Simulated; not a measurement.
Input:

Input:
```yaml
crystal:
  periodic: [false, false, false]
  atoms:
    - {symbol: Mo, position_ang: [0.07138321, -0.05643919, -0.08448707]}
    - {symbol: O, position_ang: [-1.29345374, -1.13831181, -0.01304596]}
    - {symbol: O, position_ang: [-0.20625833, 1.48595911, -0.84754326]}
    - {symbol: O, position_ang: [1.12495018, -0.05134153, 1.30414634]}
basis:
  gaussian:
    orbitals: def2-TZVPD
hamiltonian:
  xc: {name: wB97X}
total_charge: -1
magnetization: {spin_polarized: true, initial_magnetization: 1}
```

Problem. Which total energy does the run end on?

Solution. -294.07759 Eh (wB97X/def2-TZVPD). The basis has 160 functions.
